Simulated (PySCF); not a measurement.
Job file and geometry (Å, from GFN2-xTB) of an NMR shielding run on `C=C/C(=C/B(F)F)B(C)C`, C6H10B2F2, GIAO PBE0/pcSseg-1 NMR shielding, non-relativistic, gas phase in PySCF 2.14.0, density-fitted response routines; density fitting, a coarse starting grid and PySCF grid level 2 are the driver's defaults:

```
$ OMP_NUM_THREADS=1 python probes_run.py task.json out

{"job": {"kind": "nmr", "xc": "PBE0", "basis": "pcSseg-1"}, "charge": 0, "multiplicity": 1}
C     -0.296175     2.633345    -0.080892
C     -1.163514     1.634394    -0.224242
C     -0.796560     0.229757    -0.135274
C     -1.764708    -0.710007    -0.285673
B     -1.533726    -2.219728    -0.220855
F     -0.354596    -2.786714     0.018577
F     -2.505602    -3.104444    -0.402181
B      0.711445    -0.130074     0.124042
C      1.661275    -0.347896    -1.111481
C      1.220051    -0.301176     1.602434
H      0.746680     2.446895     0.114096
H     -0.599409     3.664468    -0.151479
H     -2.207855     1.849348    -0.419212
H     -2.779696    -0.371139    -0.467765
H      1.430976     0.302303    -1.952946
H      1.503194    -1.367750    -1.463816
H      2.719385    -0.253336    -0.881101
H      2.287436    -0.136085     1.726525
H      1.028922    -1.336577     1.885448
H      0.687332     0.315096     2.322760
```

**Question.** What does the program print?

**Answer.** 
```
coarse grid: 17064 points
cycle   1  E = -483.3812034205  dE =  1.092e+00  |g| = 7.453e-01  |ddm| = 3.990e+00
cycle   2  E = -483.3432710106  dE =  3.793e-02  |g| = 9.313e-01  |ddm| = 1.087e+00
cycle   3  E = -483.4909355023  dE = -1.477e-01  |g| = 9.148e-02  |ddm| = 5.820e-01
cycle   4  E = -483.4924490829  dE = -1.514e-03  |g| = 3.481e-02  |ddm| = 9.134e-02
cycle   5  E = -483.4926717968  dE = -2.227e-04  |g| = 1.587e-02  |ddm| = 3.692e-02
cycle   6  E = -483.4927380121  dE = -6.622e-05  |g| = 2.635e-03  |ddm| = 1.650e-02
cycle   7  E = -483.4927399456  dE = -1.934e-06  |g| = 5.684e-04  |ddm| = 3.322e-03
final grid: 166592 points
cycle   8  E = -483.5564995748  dE = -7.221e-05  |g| = 9.089e-03  |ddm| = 3.923e-02
cycle   9  E = -483.5564961878  dE =  3.387e-06  |g| = 9.760e-03  |ddm| = 1.505e-02
cycle  10  E = -483.5565196443  dE = -2.346e-05  |g| = 1.466e-03  |ddm| = 8.637e-03
cycle  11  E = -483.5565201878  dE = -5.435e-07  |g| = 3.050e-04  |ddm| = 1.540e-03
cycle  12  E = -483.5565202096  dE = -2.186e-08  |g| = 9.432e-05  |ddm| = 3.045e-04
cycle  13  E = -483.5565202116  dE = -1.935e-09  |g| = 3.100e-05  |ddm| = 8.936e-05
cycle  14  E = -483.5565202118  dE = -2.057e-10  |g| = 8.233e-06  |ddm| = 3.100e-05
converged SCF energy = -483.5565202118

GIAO shielding tensors (ppm)
atom      isotropic    diamagn.    paramagn.     s11        s22        s33       span
  0 C       53.157     257.914    -204.757    -53.408     52.435    160.443    213.851
  1 C       35.347     253.965    -218.618    -74.290     44.429    135.901    210.191
  2 C      -10.494     261.742    -272.236   -138.614    -41.929    149.061    287.675
  3 C       66.328     256.297    -189.969    -14.231     56.864    156.351    170.582
  4 B       76.419     194.741    -118.322     59.102     80.799     89.355     30.254
  5 F      257.667     473.889    -216.221    120.272    282.862    369.867    249.595
  6 F      252.929     465.868    -212.939    100.672    298.143    359.973    259.301
  7 B        9.361     191.251    -181.891    -58.845    -32.933    119.860    178.705
  8 C      169.547     253.772     -84.225    147.799    175.336    185.507     37.708
  9 C      169.647     253.824     -84.177    148.062    175.172    185.708     37.646
 10 H       26.612      34.068      -7.456     23.688     25.362     30.785      7.097
 11 H       25.878      28.794      -2.916     24.161     25.186     28.287      4.127
 12 H       24.957      32.037      -7.080     22.883     24.020     27.968      5.085
 13 H       26.254      32.801      -6.548     24.798     25.043     28.919      4.121
 14 H       30.385      32.208      -1.824     27.004     29.389     34.761      7.757
 15 H       30.611      31.228      -0.617     27.147     28.873     35.813      8.666
 16 H       30.407      31.103      -0.696     26.998     28.895     35.329      8.332
 17 H       30.403      31.050      -0.647     26.952     28.853     35.405      8.452
 18 H       30.544      31.106      -0.561     27.065     28.765     35.803      8.738
 19 H       30.382      32.298      -1.916     27.065     29.381     34.699      7.634
```

Size and cost of the density-fitted run: 220 basis functions, 110 s wall time on 1 thread of an Arm Neoverse N1, shared host; peak memory 0.95 GiB.
